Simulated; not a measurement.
Species: Ac II. Configuration: [Rn] 7s2. All-electron calculation, Dirac Kohn-Sham, LDA (Slater exchange, Perdew-Wang correlation), spin-unpolarised, spherical densities, point nucleus; speed of light set to 411.108 atomic units (3 times the physical value, a model run). Program: a radial shooting solver on a logarithmic mesh with Libxc functionals.

Spin-orbit splittings of the eigenvalues, e(l+1/2) - e(l-1/2), with zeta = 2 splitting/(2l+1) and mean radii in bohr:

| shell | occ. | splitting (eV) | zeta (eV) | <r> j=l-1/2 | <r> j=l+1/2 |
|---|---|---|---|---|---|
| 2p | 6 | 274.3 | 182.8 | 0.05890 | 0.05988 |
| 3p | 6 | 61.55 | 41.04 | 0.1665 | 0.1682 |
| 3d | 10 | 16.57 | 6.627 | 0.1459 | 0.1465 |
| 4p | 6 | 15.57 | 10.38 | 0.3781 | 0.3816 |
| 4d | 10 | 3.788 | 1.515 | 0.3796 | 0.3808 |
| 4f | 14 | 1.044 | 0.2983 | 0.3723 | 0.3729 |
| 5p | 6 | 3.535 | 2.357 | 0.8318 | 0.8396 |
| 5d | 10 | 0.6884 | 0.2754 | 0.9505 | 0.9536 |
| 6p | 6 | 0.5845 | 0.3897 | 1.985 | 2.006 |

Timing: the run behind this took 0.21 s (wall time) on one thread (processor not recorded).
